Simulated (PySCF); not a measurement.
**Computed properties of C₃H₁₀Si₂, SMILES [SiH3][C@H]1C[C@@H]1[SiH3]**

C3H10Si2, SMILES [C@H]1([C@H](C1)[SiH3])[SiH3]. The structure is a stationary point at ωB97X-D3(BJ)/def2-SVP. The structure was generated by enumeration; whether it is a known compound was not checked. Other conformers were not sampled. All values are computed for the isolated molecule unless a solvent is named; none is compared with measurement here.

**Structure.** The optimised structure has C2 symmetry. All 39 harmonic modes at ωB97X-D3(BJ)/def2-SVP (PySCF) are real, so it is a minimum. With heavy atoms numbered as in [SiH3:1][C@H:2]1[CH2:3][C@@H:4]1[SiH3:5], the shortest bond between them is C2–C3 at 1.507 Å and the longest Si1–C2 at 1.868 Å.

**Vibrations.** The strongest infrared lines (harmonic, unscaled, degenerate partners summed) lie at 938 cm⁻¹ (617 km/mol, H 85 %, Si 11 %), 2249 cm⁻¹ (189 km/mol, H 97 %), 2248 cm⁻¹ (162 km/mol, H 96 %). The softest mode is at 105 cm⁻¹ and the zero-point energy is 70.9 kcal/mol.

**Electronic structure.** r2SCAN/def2-TZVP (PySCF) places the frontier levels at -7.27 and 0.21 eV, a gap of 7.48 eV, and gives a dipole moment of 0.52 D and a mean polarisability of 89.3 bohr³. PBE/def2-TZVP (PySCF) at the same geometry gives -7.03 and -0.24 eV, so its gap is 0.69 eV narrower. An orbital gap is neither the optical nor the fundamental gap.

**Excitations.** TDDFT-ωB97X/def2-SVPD (PySCF) has S1 at 8.22 eV (151 nm, f = 0.017, weak); the most intense of the 8 singlets computed lies at 8.47 eV (f = 0.11). T1 (TDA) is at 7.95 eV. TDDFT-PBE/def2-SVPD (PySCF) puts S1 at 6.76 eV. No vertical singlet excitation falls in the visible range (under 3.1 eV).

**NMR.** GIAO shifts at HF/pcSseg-1 (PySCF) (non-relativistic, atoms alike by connectivity averaged): ¹³C from -7.8 to 7.3 ppm against TMS; ¹H from -0.5 to 3.9 ppm against TMS; ²⁹Si at -46.9 ppm against TMS.
